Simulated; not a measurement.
Reactions of C2H5FTe (`CC(F)[TeH]`).

Isolated molecules relaxed with PBE0-D4/def2-TZVP; ΔE leaves out vibrations. CCSD(T)/CBS is the MP2 limit (def2-TZVPP, def2-QZVPP) plus CCSD(T) − MP2 in def2-TZVPP, frozen cores. This one scheme is used for every species, atoms too. No spin–orbit coupling; open shells (•) take unrestricted orbitals. Spin–orbit coupling would lower the free atoms: a little for C, F; strongly for Te. def2 core potentials past Kr. For Ga, Te outer-core shells are correlated without core-valence functions, so the limit isn't a true one: a few kJ/mol of doubt a bond, and 10 to 20 or more in all where bonds break to atoms. Scalar relativity is left out up to krypton. One conformer a species, not always the lowest.

(1) Order these by ΔE at CCSD(T)/CBS, lowest first. (Estimate.)
A. `CC(F)[TeH]` → `[CH2]` (triplet) + `FC[TeH]`
B. `CC(F)[TeH]` + `[OH][GaH][SH]` → `C[O][GaH][SH]` + `FC[TeH]`
C. `CC(F)[TeH]` + `C=O` → `O=CC(F)[TeH]` + CH₄
D. `CC(F)[TeH]` + `N=CS` → `N=C(S)[TeH]` + `CCF`
E. `CC(F)[TeH]` → 2 C• + F• + 5 H• + Te•
F. `CC(F)[TeH]` + `[CH3][Zn][CH]=N` → `[CH3][Zn][TeH]` + `CC(F)C=N`
G. `CC(F)[TeH]` + PH₃ → `P[TeH]` + `CCF`
H. `CC(F)[TeH]` + `F[SiH2]C(F)S` → `FC(S)[TeH]` + `CC(F)[SiH2]F`

Largest T1 diagnostic: 0.015, for `C=O`.

Results:

(1) F (-45.4 kcal/mol), G (-18.0 kcal/mol), C (-7.6 kcal/mol), D (-3.6 kcal/mol), H (+2.9 kcal/mol), B (+17.2 kcal/mol), A (+106.9 kcal/mol), E (+742.8 kcal/mol).

Wall times of runs on species here (3 to 11 atoms): PBE0-D4/def2-TZVPP single point (19 runs), 0.25 to 3.9 s each; PBE0-D4/def2-TZVP relaxation (19 runs), 0.85 to 83 s each; MP2/def2-QZVPP single point (12 runs), 5.5 to 25 s each; PBE0-D4/def2-TZVP vibrational analysis (14 runs), 1.7 s to 2.5 min each. They ran on 2 to 4 threads of various AMD EPYC, Arm Neoverse and Intel Xeon processors (where recorded). Some hosts were shared, and the program was a development build.
